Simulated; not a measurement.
Reactions of diethyl ether (`CCOCC`).

Calculated with an electronic-structure code (gas phase, PBE0-D4/def2-TZVP geometries, no zero-point term in ΔE). CCSD(T)/CBS is the MP2 limit (def2-TZVPP, def2-QZVPP) plus CCSD(T) − MP2 in def2-TZVPP, frozen cores. This one scheme is used for every species, atoms too. Functionals use def2-TZVPP. Open shells (•) are unrestricted, without spin–orbit coupling. Spin–orbit coupling would lower the free atoms: a little for F. def2 core potentials past Kr. Bonds to Ga, Sn, Zr are less sure, by a few kJ/mol each and by 10 to 20 or more in all where they break to atoms, as the def2 sets lack core-valence functions. Scalar relativity is left out up to krypton. Each species was taken in one conformer, which may not be the lowest.

| reaction | CCSD/CBS(def2) (kJ/mol) | B2PLYP (kJ/mol) | r2SCAN-D4 (kJ/mol) | ωB97X-V (kJ/mol) |
| --- | --- | --- | --- | --- |
| `CCOCC` + `NN` → `CCNN` + `CCO` | -15 | -13 | -13 | -12 |
| `CCOCC` + `[OH][SnH]([OH])[Cl]` → `C[O][SnH]([OH])[Cl]` + `CCOC` | 67 | 63 | 65 | 63 |
| `CCOCC` + `[SH][SnH3]` → `CC[S][SnH3]` + `CCO` | -19 | -13 | -15 | -12 |
| `CCOCC` + NH₃ → `CCOCN` + CH₄ | 4 | -2 | -3 | -1 |
| `CCOCC` + H₂ → `CCOC` + CH₄ | -64 | -68 | -62 | -61 |
| `CCOCC` + `C[NH][GaH2]` → `C[N](C)[GaH2]` + `CCOC` | 35 | 32 | 32 | 33 |
| `CCOCC` + `CC[O][Zr]([OH])([OH])[O]CC` → `CC[O][Zr]([OH])([O]CC)[O]CC` + `CCO` | 3 | 1 | 2 | 3 |
| `CCOCC` + F• → `[CH2]COCC`• + H–F | -127 | -123 | -136 | -116 |
| `CCOCC` + `FC([SiH3])S` → `CSC(F)[SiH3]` + `CCOC` | 11 | 9 | 8 | 9 |
| `CCOCC` + `CNCO` → `CNCOC` + `CCOC` | 47 | 41 | 42 | 41 |

Q: Give the CCSD(T)/CBS values in the same order. (An estimate is asked.)

A: the program gave: -15, 67, -21, 4, -60, 33, 2, -131, 10, 46 kJ/mol.

Largest T1 diagnostic: 0.015, for `CC[O][Zr]([OH])([OH])[O]CC`.

Wall-clock times of runs on species here (2 to 27 atoms): PBE0-D4/def2-TZVPP single point (23 runs), 0.05 to 14 s each on 2 to 11 threads, plus one NVIDIA H100 GPU for 3 of the runs; PBE0-D4/def2-TZVP vibrational analysis (16 runs), 0.15 s to 5.2 min each on 2 to 4 threads. They ran on various AMD EPYC, Arm Neoverse and Intel Xeon processors (where recorded). Some hosts and some GPUs were shared, and the program was a development build.
